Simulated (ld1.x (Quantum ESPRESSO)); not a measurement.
Logarithmic derivatives: radium (Ra), TM

- Element: Ra (Z = 88)
- Generator: ld1.x (Quantum ESPRESSO) 7.5
- Type: norm-conserving Troullier–Martins (Kleinman–Bylander form)
- Functional: revPBE
- Relativity: fully relativistic
- Frozen core: [Xe] 4f14 5d10
- Valence charge: 10
- Reference configuration: 6s2 6p6 6d0 7s2 7p0
- Partial waves: 6s (bound): rc 2.85 bohr; 6p (bound): rc 3.30 bohr; 6d (bound, empty): rc 2.85 bohr; 5f channel at -0.15 Ry: rc 3.00 bohr
- Local potential: all-electron potential smoothed inside 2.95 bohr (lloc = -2)
- Core correction: Bessel-smoothed model core, default radius (core density twice the valence density)

Open shells are filled in proportion to 2j + 1 (rel_dist='average').

Occupied shells without a wave of their own: 7s. They enter only through the test configuration that unscreens the potential, and ld1.x also counts them in the model core charge.

The phase is arctan(r·u′/u) with u = r·R(r), unwrapped; energies in Ry, scanned from -5 to 5 Ry. A pole is an energy at which the radial function vanishes at the test radius. The pseudo phase is shifted by a multiple of π to meet the all-electron one at the reference energy, and phase errors are pseudo minus all-electron; the curves can meet again beyond the range given. Levels narrower than the energy grid can be missing from the lists of poles.

| channel | radius (bohr) | reference energy (Ry) | poles, all-electron | poles, pseudo | unbroken range about the reference energy with phases within 0.05 rad | phase error 1 Ry above the reference energy (rad) |
| --- | --- | --- | --- | --- | --- | --- |
| s | 3.59 | -2.55 | -2.52, 1.64 | -2.52, 0.90, 4.53 | below -0.7 | -0.004 |
| p1/2 | 3.59 | -1.52 | -1.43, 2.48 | -1.43, 2.32 | below 0.3 | -0.002 |
| p3/2 | 3.59 | -1.11 | -0.93, 3.07 | -0.93, 2.55 | below 0.3 | -0.012 |
| d3/2 | 3.59 | -0.10 | 0.64, 4.82 | 0.64, 4.41 | below 1.9 | -0.004 |
| d5/2 | 3.59 | -0.09 | 0.73, 4.98 | 0.73, 4.98 | the whole range | -0.000 |
| f5/2 | 3.59 | -0.15 | 0.47, 3.13 | 0.53, 4.09 | below 0.1 | +0.080 |
| f7/2 | 3.59 | -0.15 | 0.51, 3.17 | 0.56, 4.14 | below 0.2 | +0.076 |

The potential misses its own reference levels by up to 0.5 eV. ld1.x takes every shell without a wave as core, so the model core holds the 7s electrons as well and exchange and correlation see them twice. This cancels in the reference configuration, but the file is broken for other ones, and its errors say nothing about a proper core correction.

Phases in the d3/2 channel:

| E (Ry) | all-electron | pseudo |
| --- | --- | --- |
| -5.00 | 1.444 | 1.444 |
| -4.74 | 1.440 | 1.440 |
| -4.48 | 1.436 | 1.436 |
| -4.22 | 1.432 | 1.432 |
| -3.96 | 1.427 | 1.427 |
| -3.70 | 1.422 | 1.422 |
| -3.44 | 1.416 | 1.416 |
| -3.18 | 1.409 | 1.409 |
| -2.92 | 1.401 | 1.401 |
| -2.66 | 1.392 | 1.392 |
| -2.40 | 1.381 | 1.381 |
| -2.14 | 1.369 | 1.368 |
| -1.88 | 1.352 | 1.352 |
| -1.62 | 1.332 | 1.331 |
| -1.36 | 1.304 | 1.303 |
| -1.10 | 1.262 | 1.262 |
| -0.84 | 1.195 | 1.194 |
| -0.58 | 1.061 | 1.060 |
| -0.32 | 0.671 | 0.670 |
| -0.06 | -0.617 | -0.617 |
| 0.20 | -1.299 | -1.300 |
| 0.46 | -1.498 | -1.499 |
| 0.72 | -1.595 | -1.598 |
| 0.98 | -1.663 | -1.667 |
| 1.24 | -1.724 | -1.732 |
| 1.50 | -1.794 | -1.809 |
| 1.76 | -1.893 | -1.926 |
| 2.02 | -2.072 | -2.166 |
| 2.28 | -2.516 | -2.852 |
| 2.54 | -3.526 | -3.905 |
| 2.80 | -4.164 | -4.317 |
| 3.06 | -4.397 | -4.477 |
| 3.32 | -4.507 | -4.561 |
| 3.58 | -4.573 | -4.614 |
| 3.84 | -4.617 | -4.652 |
| 4.10 | -4.649 | -4.683 |
| 4.36 | -4.675 | -4.708 |
| 4.62 | -4.697 | -4.731 |
| 4.88 | -4.716 | -4.755 |

The calculation behind this needed 3 s of wall time on one thread (processor not recorded).
